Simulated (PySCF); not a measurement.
# Simulated absorption spectrum

Species: Cu(hfac)(SMe2), C7H7CuF6O2S (singlet state).
Structure used (PBE0-D3(BJ)/def2-SVP), in Å, numbered top down from 1:
```
atom  x, y, z in Å
Cu1   -0.0335   -1.0524   -0.3321
O2     1.7047   -0.3262   -0.8222
C3     1.9178    0.8983   -0.9749
C4     3.3619    1.2059   -1.4010
F5     3.6378    0.5879   -2.5477
F6     4.2157    0.7640   -0.4798
F7     3.5867    2.5087   -1.5738
C8     1.0384    1.9763   -0.8140
C9    -0.3053    1.8230   -0.4344
C10   -1.1376    3.1006   -0.2342
F11   -2.3038    2.9975   -0.8643
F12   -0.5263    4.1989   -0.6793
F13   -1.3857    3.2730    1.0662
O14   -0.9362    0.7714   -0.2058
H15    1.4153    2.9806   -0.9894
S16   -1.3127   -2.7746    0.1239
C17   -2.6722   -1.9919    1.0255
C18   -0.5223   -3.7197    1.4457
H19   -2.2941   -1.4236    1.8860
H20   -3.3994   -2.7504    1.3480
H21   -3.1475   -1.2916    0.3261
H22   -0.2329   -3.0675    2.2808
H23   -1.2029   -4.5089    1.7960
H24    0.3764   -4.1799    1.0146
```

Method used: TDDFT CAM-B3LYP/def2-SVPD, vertical, gas phase, core orbitals frozen in the response in PySCF.

Computed states:

```tsv
state	E (eV)	f
S1	3.35	0.0002
S2	4.43	0.132
S3	4.48	0.017
S4	4.89	0.0000
S5	4.99	0.0074
S6	5.09	0.0032
S7	5.17	0.066
S8	5.29	0.077
S9	5.48	0.011
S10	5.56	0.017
S11	5.63	0.024
S12	5.65	0.010
S13	5.75	0.0079
S14	5.86	0.0054
S15	5.97	0.0019
```

Broadening: Gaussians 0.3 eV wide at half height, area fixed by f = 4.319×10⁻⁹ ∫ε dν̃. The cross-section is σ = 3.8235×10⁻²¹ ε cm², given in Mb (10⁻¹⁸ cm²). The width is an assumption, not a result. The curve ends short of the highest state used, and states not computed would add to its high-energy end.

**Question.** What does the envelope look like, and where are its maxima?

**Answer.** 
```csv
E (eV),σ (Mb)
2.90,0.00
2.98,0.00
3.07,0.01
3.15,0.02
3.24,0.05
3.32,0.06
3.41,0.06
3.49,0.03
3.58,0.01
3.66,0.00
3.75,0.00
3.84,0.00
3.92,0.01
4.01,0.20
4.09,1.30
4.18,6.84
4.26,19.71
4.35,40.61
4.43,51.02
4.52,41.43
4.60,22.81
4.69,7.51
4.77,2.56
4.86,3.20
4.95,8.88
5.03,19.13
5.12,34.68
5.20,44.78
5.29,43.66
5.37,34.13
```

Maxima: 370 nm (3.35 eV), ε about 17, made up of S1 (100%); 279 nm (4.44 eV), ε about 13000, made up of S2 (89%) and S3 (11%); 237 nm (5.24 eV), ε about 12000, made up of S7 (43%) and S8 (53%) (ε in L mol⁻¹ cm⁻¹; maxima over ε = 5, shares over 10%).

**Question.** What would ε be at 4.44 eV, the highest of these maxima, with half the width (0.15 eV)?

**Answer.** About 26200 L mol⁻¹ cm⁻¹ against 13400, a factor of about 1.96; a lone state at its own centre would give exactly 2.

**Question.** Coming from long wavelengths, where does ε first pass 100 L mol⁻¹ cm⁻¹?

**Answer.** At about 307 nm (4.04 eV), 0.69 eV above S1.

**Question.** On this curve, what absorbance would a 10⁻⁴ mol/L sample give at 308 nm over a 1 cm path?

**Answer.** 308 nm is 4.025 eV, where ε is about 76 L mol⁻¹ cm⁻¹, so A = ε c l ≈ 0.0076 (Beer–Lambert, with the gas-phase spectrum and the assumed width).

Timing: the TDDFT CAM-B3LYP/def2-SVPD run behind this (24 atoms in its input) took 5.3 min (wall time) on 2 threads of Intel Xeon 6975P-C, with a peak memory of 4.4 GiB. The host was shared with other jobs, which can slow a run.
